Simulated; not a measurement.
The numbers below are computed, except where a source is named.
Successive ionisation energies (eV) of one element, from differences of total energies of ions in their ground configurations, starting at charge 44: 2135.1, 2210.3, 2602.5, 2672.8, 2743.6, 2814.7, 2886.0, 2976.4, 3050.1, 3124.1, 3198.3, 3272.8, 3687.1, 3760.0, 3832.2, 3925.3, 3999.9, 4073.5, 4535.6, 4621.1, 7474.0, 7643.2. Code: a radial shooting solver on a logarithmic mesh with Libxc functionals. Model: scalar-relativistic Kohn-Sham, BLYP, spin-polarised, spherical densities, finite nucleus; open shells are filled with parallel spins first (spin-orbit coupling, left out, can overturn this in heavy ions); Fermi nuclear charge, rms radius 5.8571 fm. Which element is it?

Answer. Uranium (Z = 92). The first species listed is U44+ in [Kr] 4d10 4f2, the last U65+ in [Ar] 3d9.

Time and hardware: 23 timed runs behind this took 0.14 to 0.22 s of wall time each (median 0.2 s), on one thread (processor not recorded).
